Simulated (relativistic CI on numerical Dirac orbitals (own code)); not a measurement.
## Inner-shell lines of Bh⁹⁰⁺

Method of calculation: Dirac-Coulomb-Breit CI, separate exchange-only KLI orbitals for each configuration, a model potential for QED, unscaled Slater integrals (own radial code, finite nucleus).

Configuration list (outside the closed core 1s2 2s2): 2p⁶3s²3p⁵, 2p⁵3s²3p⁵3d, 2p⁵3s²3p⁵4s, 2p⁵3s²3p⁵4d, 2p⁵3s3p⁶4d, 2p⁵3s3p⁶4s, 2p⁶3s3p⁶. Levels of other configurations are missing.

The table holds the strongest lines. The upper levels have an inner-shell vacancy. Auger decay, open to those above the ionisation limit, is not computed, and radiative decays to configurations outside the model are missing too. Absolute energies can be off by a few tenths of a per cent, so close lines can change order. LS names give the leading component, which can be well under half, for lower levels too. Brackets number the levels in order of energy.

```csv
E (eV),Upper,Lower,A (s⁻¹),gA (s⁻¹)
19916.4,2p⁵3s²3p⁵3d ²D5/2 [24],2p⁶3s²3p⁵ ²P°3/2 [1],7.19e+15,4.32e+16
19942.1,2p⁵3s²3p⁵3d ²P3/2 [26],2p⁶3s²3p⁵ ²P°3/2 [1],1.02e+16,4.07e+16
19954.1,2p⁵3s²3p⁵3d ²P1/2 [44],2p⁶3s²3p⁵ ²P°1/2 [2],1.21e+16,2.42e+16
19958.4,2p⁵3s²3p⁵3d ²S1/2 [28],2p⁶3s²3p⁵ ²P°3/2 [1],9.41e+15,1.88e+16
19961.9,2p⁵3s²3p⁵3d ²D3/2 [45],2p⁶3s²3p⁵ ²P°1/2 [2],1.20e+16,4.79e+16
19971.5,2p⁵3s²3p⁵3d ²D5/2 [30],2p⁶3s²3p⁵ ²P°3/2 [1],3.87e+15,2.32e+16
25826.3,2p⁵3s²3p⁵4d ²D5/2 [70],2p⁶3s²3p⁵ ²P°3/2 [1],1.35e+15,8.09e+15
25879.9,2p⁵3s²3p⁵4d ²D5/2 [77],2p⁶3s²3p⁵ ²P°3/2 [1],1.98e+15,1.19e+16
25880.2,2p⁵3s3p⁶4d ²P°3/2 [132],2p⁶3s3p⁶ ²S1/2 [3],3.56e+15,1.42e+16
25880.8,2p⁵3s²3p⁵4d ²P3/2 [78],2p⁶3s²3p⁵ ²P°3/2 [1],2.13e+15,8.50e+15
25894.7,2p⁵3s²3p⁵4d ²P1/2 [108],2p⁶3s²3p⁵ ²P°1/2 [2],3.99e+15,7.98e+15
25896.2,2p⁵3s²3p⁵4d ²D3/2 [109],2p⁶3s²3p⁵ ²P°1/2 [2],3.92e+15,1.57e+16
27880.3,2p⁵3s²3p⁵3d ⁴P1/2 [92],2p⁶3s²3p⁵ ²P°3/2 [1],7.71e+15,1.54e+16
27887.8,2p⁵3s²3p⁵3d ²D5/2 [93],2p⁶3s²3p⁵ ²P°3/2 [1],8.35e+15,5.01e+16
27888.6,2p⁵3s²3p⁵3d ²D3/2 [134],2p⁶3s²3p⁵ ²P°1/2 [2],6.85e+15,2.74e+16
27892.8,2p⁵3s²3p⁵3d ²P3/2 [94],2p⁶3s²3p⁵ ²P°3/2 [1],8.22e+15,3.29e+16
27925.7,2p⁵3s²3p⁵3d ²P1/2 [135],2p⁶3s²3p⁵ ²P°1/2 [2],8.50e+15,1.70e+16
34101.6,2p⁵3s²3p⁵4d ²D5/2 [150],2p⁶3s²3p⁵ ²P°3/2 [1],2.97e+15,1.78e+16
34105.9,2p⁵3s²3p⁵4d ²P3/2 [151],2p⁶3s²3p⁵ ²P°3/2 [1],3.00e+15,1.20e+16
34116.6,2p⁵3s3p⁶4d ²P°3/2 [177],2p⁶3s3p⁶ ²S1/2 [3],3.14e+15,1.25e+16
```

The run behind this took 0.53 s of wall time on one thread (processor not recorded).
